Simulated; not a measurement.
Exchange energies: the exact (Fock) value of the Kohn-Sham orbitals and density-functional approximations, in hartree. Species: Rn [Rn]; Au+ [Xe] 4f14 5d10; Si10+ [He] 2s2. Calculated with a radial shooting solver on a logarithmic mesh with Libxc functionals: non-relativistic Kohn-Sham, r2SCAN, spin-polarised, spherical densities, point nucleus; meta-GGA in the generalised Kohn-Sham scheme. Every spin shell is full or empty, so the densities are truly spherical. Functionals are evaluated on that one density, not self-consistently.

exact: Rn -387.410; Au+ -338.067; Si10+ -10.8688
LDA: Rn -372.95; Au+ -325.19; Si10+ -9.5051
PBE: Rn -385.90; Au+ -336.95; Si10+ -10.767
PBEsol: Rn -380.45; Au+ -332.01; Si10+ -10.307
revPBE: Rn -386.21; Au+ -337.25; Si10+ -10.894
RPBE: Rn -386.33; Au+ -337.36; Si10+ -10.929
PW91: Rn -387.38; Au+ -338.27; Si10+ -10.802
OPTX: Rn -394.84; Au+ -344.49; Si10+ -10.866
SOGGA: Rn -380.42; Au+ -331.99; Si10+ -10.291
B86b: Rn -387.20; Au+ -338.12; Si10+ -10.860
EV93: Rn -385.14; Au+ -336.41; Si10+ -11.347
APBE: Rn -388.11; Au+ -338.95; Si10+ -10.935
SCAN: Rn -387.46; Au+ -338.30; Si10+ -10.823
MS2: Rn -384.66; Au+ -335.87; Si10+ -10.928
Tao-Mo: Rn -384.02; Au+ -335.30; Si10+ -10.944

Run times: 3 timed runs behind this took 0.09 to 0.28 s of wall time each, on one thread (processor not recorded).
